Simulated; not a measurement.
`[CH3][Sn]([OH])([OH])[OH]` + `[SiH3]O[Si]S` → `CS[Si]O[SiH3]` + `[OH][SnH]([OH])[OH]`  (substitution at a C–Sn bond)

Calculated with an electronic-structure code (gas phase, PBE0-D4/def2-TZVP geometries, no zero-point term in ΔE). CBS: MP2 limit from def2 TZ/QZ plus the TZ coupled-cluster correction, frozen cores. This one scheme is used for every species. Functionals use def2-TZVPP. B3LYP here is the variant with VWN-RPA as its local correlation; programs differ in this. HSE06 is defined as in plane-wave codes. Elements past krypton have def2 core potentials. For Sn outer-core shells are correlated without core-valence functions, which leaves a few kJ/mol of doubt a bond. Each species was taken in one conformer, which may not be the lowest.

(1) Is it downhill or uphill in electronic energy at CCSD(T)/CBS, and by how much? (An estimate is asked.)

(2) What do these levels give: B3LYP-D4, r2SCAN0-D4, HSE06-D4, ωB97X-V, B2PLYP, RPA@PBE/def2-TZVPP, MP2/def2-SVP, CCSD/def2-SVP, CCSD(T)/def2-SVP, CCSD(T)/def2-TZVPP, SCS-MP2/def2-QZVPP, HF/CBS(def2)? (Estimate.)

(3) What do rigid-rotor, harmonic-oscillator terms from PBE0-D4/def2-TZVP frequencies (298.15 K, 1 bar) make of the CCSD(T)/CBS value? (An estimate is asked.)

Largest T1 diagnostic among the species: 0.015.

Answers

(1) Computed: Uphill: ΔE = +0.58 eV.

(2) The program gave: B3LYP-D4 0.50, r2SCAN0-D4 0.52, HSE06-D4 0.49, ωB97X-V 0.52, B2PLYP 0.55, RPA@PBE/def2-TZVPP 0.57, MP2/def2-SVP 0.53, CCSD/def2-SVP 0.53, CCSD(T)/def2-SVP 0.52, CCSD(T)/def2-TZVPP 0.58, SCS-MP2/def2-QZVPP 0.58, HF/CBS(def2) 0.53 eV.

(3) The program gave: ΔZPE = +0.01 eV, ΔH = +0.58 eV, ΔS = -5 J/(mol·K), ΔG = +0.60 eV. Modes under 50 cm⁻¹ make the entropy rough.

Leaving LDA and LC-ωPBE aside and taking each functional with its dispersion term where it has one, the values, not all of them listed here, spread over 0.10 eV, from revPBE-D4 to B2PLYP. LDA lies −0.05 eV from PBE without D4. In def2-TZVPP, CCSD(T) changes the Hartree–Fock value by +0.05 eV (the triples alone add −0.01 eV) and MP2 changes it by +0.07 eV. At CCSD(T), def2-SVP lies −0.06 eV from the extrapolated value and def2-TZVPP +0.00 eV.

Wall times of runs on species here (8 to 11 atoms): revPBE-D4/def2-TZVPP single point (4 runs), 1.4 to 7.5 s each; PBE0-D4/def2-TZVPP single point (4 runs), 1.9 to 12 s each; B3LYP-D4/def2-TZVPP single point (4 runs), 2.9 to 18 s each; wB97X-V/def2-TZVPP single point (4 runs), 5.5 to 23 s each; PBE0-D4/def2-TZVP relaxation (4 runs), 15 s to 1.9 min each; PBE0-D4/def2-TZVP vibrational analysis (4 runs), 69 s to 6.7 min each. They ran on 2 to 4 threads of various AMD EPYC, Arm Neoverse and Intel Xeon processors. The hosts were shared, and the program was a development build.
